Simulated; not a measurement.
C$_{2}$H$_{7}$AlO, singlet, geometry from GFN2-xTB (such geometries of metal compounds can be far from the true shape). Base run: B3LYP/3-21G run with an electronic-structure code.

Here is a job for the program.
Input:
```yaml
crystal:
  periodic: [false, false, false]
  atoms:
    - {symbol: Al, position_ang: [0.04367935, -0.01071840, 0.02948782]}
    - {symbol: C, position_ang: [-1.44752066, -1.34195573, 0.04740224]}
    - {symbol: H, position_ang: [-1.11874466, -2.31455965, -0.32848525]}
    - {symbol: H, position_ang: [-2.30192831, -1.03442102, -0.55700306]}
    - {symbol: H, position_ang: [-1.81385232, -1.51596260, 1.06270237]}
    - {symbol: C, position_ang: [0.01448756, 1.69360541, -1.01483942]}
    - {symbol: H, position_ang: [0.85812912, 1.75048597, -1.70790879]}
    - {symbol: H, position_ang: [0.09954629, 2.56465910, -0.35957311]}
    - {symbol: H, position_ang: [-0.89618418, 1.81920068, -1.60203496]}
    - {symbol: O, position_ang: [1.38167833, -0.33904782, 0.93276771]}
    - {symbol: H, position_ang: [2.14997442, -0.52757875, 1.45144254]}
basis:
  gaussian:
    orbitals: 3-21G.json
hamiltonian:
  xc: b3lyp
```
The basis file holds 3-21G in the JSON format of the Basis Set Exchange.

The bond that is stretched is that between atoms 7 and 6. A test that says stable can miss a lower solution.

The base run was repeated with changes; each row names its change, and settings that it needs were set with it.

```csv
change,ΔE vs base (mEh),<S^2>,stability test says
base,0.000,0.000,minimum (restricted orbitals)
spin_polarized = on; lower_state_search = off,0.000,0.000,undecided (no full test)
spin_polarized = on; lower_state_search = standard,0.000,0.000,minimum
bond × 1.25,26.169,0.000,minimum (restricted orbitals)
spin_polarized = on; lower_state_search = off; bond × 1.25,26.169,0.000,undecided (no full test)
spin_polarized = on; lower_state_search = standard; bond × 1.25,26.169,0.000,minimum
bond × 1.5,71.387,0.000,minimum (restricted orbitals)
spin_polarized = on; lower_state_search = off; bond × 1.5,71.387,0.000,undecided (no full test)
spin_polarized = on; lower_state_search = standard; bond × 1.5,71.387,0.000,minimum
bond × 1.8,122.7,0.000,minimum (restricted orbitals)
spin_polarized = on; lower_state_search = off; bond × 1.8,122.7,0.000,undecided (no full test)
spin_polarized = on; lower_state_search = standard; bond × 1.8,122.7,0.000,minimum
bond × 2.2,174.7,0.000,minimum (restricted orbitals)
spin_polarized = on; lower_state_search = off; bond × 2.2,174.7,0.000,undecided (no full test)
spin_polarized = on; lower_state_search = standard; bond × 2.2,163.8,0.606,minimum
bond × 3.0,233.0,0.000,minimum (restricted orbitals)
spin_polarized = on; lower_state_search = off; bond × 3.0,233.0,0.000,undecided (no full test)
spin_polarized = on; lower_state_search = standard; bond × 3.0,181.7,0.972,minimum
```

Where a bond breaks into two radicals, a solution with restricted orbitals usually stops being the lowest and lies too high; an unrestricted one lies lower at the price of spin contamination, which <S^2> shows.
